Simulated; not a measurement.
Starting geometry of a relaxation: H9NSi3 (intended: SMILES [SiH3]N[SiH2][SiH3]), torsions set: Si1-N2-Si3-Si4 = 180 deg, H5-Si1-N2-Si3 = -60 deg, N2-Si3-Si4-H11 = -60 deg.

```xyz
13

Si     0.4385     1.9700     1.2995
N      0.2230     0.2087     1.0495
Si    -0.0209    -0.0787    -0.7031
Si    -0.2981    -2.2623    -1.0962
H      1.6115     2.4269     0.5402
H      0.6531     2.2524     2.7273
H     -0.7499     2.6929     0.8224
H     -0.6709    -0.0513     1.5227
H     -1.2341     0.6282    -1.1389
H      1.1220     0.4326    -1.4764
H      0.8962    -2.9939    -0.6490
H     -0.4963    -2.4761    -2.5373
H     -1.4742    -2.7495    -0.3608
```
Charge 0, spin multiplicity 1.

Describe the outcome of relaxing it with B3LYP (VWN5)-D3(BJ)/def2-TZVP, restricted.

After 20 energy evaluations the energy has fallen by 9.52 kcal/mol and the intended bonds are there. The end point (C1): minimum. The set torsions now read 136, -19, -65°.

Final geometry:
```xyz
13

Si     0.5013     1.9353     1.4072
N     -0.3471     0.6169     0.6722
Si    -0.2677     0.0339    -0.9611
Si    -0.1700    -2.3118    -0.9759
H      1.6748     2.2383     0.5592
H      0.9398     1.5588     2.7734
H     -0.3254     3.1639     1.5295
H     -1.0484     0.1765     1.2539
H     -1.4327     0.4670    -1.7817
H      0.9496     0.6196    -1.5712
H      1.0924    -2.7905    -0.3595
H     -0.2616    -2.8465    -2.3582
H     -1.3051    -2.8615    -0.1880
```

Another start of this set ends 0.20 kcal/mol lower at this level (same bonds; that end against this one: another conformation, Si–N–Si–Si torsions 17° against 136°; C1). Bonds are judged by distance (1.2 times the sum of covalent radii, 1.32 for bridging hydrogen, 1.5 where pieces are held stiffly; atoms across a flat four-ring of two O, N, S or halogen bridges, and doubly bridged s-block atoms, are not joined).
